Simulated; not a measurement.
Reactions of C6H8Sn, SMILES `[SnH3][c]1ccccc1`.

Computed with an electronic-structure code on PBE0-D4/def2-TZVP structures; ΔE is electronic, products minus reactants. CBS: MP2 limit from def2 TZ/QZ plus the TZ coupled-cluster correction, frozen cores. This one scheme is used for every species, atoms too. Open shells (•) are unrestricted, without spin–orbit coupling. Spin–orbit coupling would lower the free atoms: a little for C; strongly for Sn. Elements past krypton have def2 core potentials. For Ge, Sn outer-core shells are correlated without core-valence functions, so the limit isn't a true one: a few kJ/mol of doubt a bond, and 10 to 20 or more in all where bonds break to atoms. Scalar relativity is left out up to krypton. Each species was taken in one conformer, which may not be the lowest.

Problem. Order these by ΔE at CCSD(T)/CBS, lowest first. (Estimate.)
A. `[SnH3][c]1ccccc1` + `C[SiH2][NH][GeH3]` → `C[SiH2][N]([GeH3])c1ccccc1` + `[SnH4]`
B. `[SnH3][c]1ccccc1` + `C#N` → `N#[C][SnH3]` + `c1ccccc1`
C. `[SnH3][c]1ccccc1` + NH₃ → `[NH2][SnH3]` + `c1ccccc1`
D. `[SnH3][c]1ccccc1` + `OC(F)(F)F` → `FC(F)(F)[O][SnH3]` + `c1ccccc1`
E. `[SnH3][c]1ccccc1` + `N[SiH3]` → `[SiH3][NH][SnH3]` + `c1ccccc1`
F. `[SnH3][c]1ccccc1` + H₂ → `c1ccccc1` + `[SnH4]`
G. `[SnH3][c]1ccccc1` + `CSS` → `CS[S][SnH3]` + `c1ccccc1`
H. `[SnH3][c]1ccccc1` → 6 C• + 8 H• + Sn•

Solution. G (-0.87 eV), D (-0.64 eV), B (-0.49 eV), F (-0.36 eV), E (-0.26 eV), C (-0.07 eV), A (+0.30 eV), H (+65.46 eV).

Largest T1 diagnostic: 0.014, for `N#[C][SnH3]`.

Wall-clock times of runs on species here (2 to 23 atoms): PBE0-D4/def2-TZVP relaxation (16 runs), 0.15 s to 1.9 min each on 2 to 6 threads, plus one NVIDIA H100 GPU for 2 of the runs; PBE0-D4/def2-TZVP vibrational analysis (14 runs), 0.15 s to 3.2 min each on 2 to 4 threads, plus one NVIDIA H100 GPU for one of the runs. They ran on various AMD EPYC, Arm Neoverse and Intel Xeon processors (where recorded). Some hosts and some GPUs were shared, so the times are rough. The program was a development build.
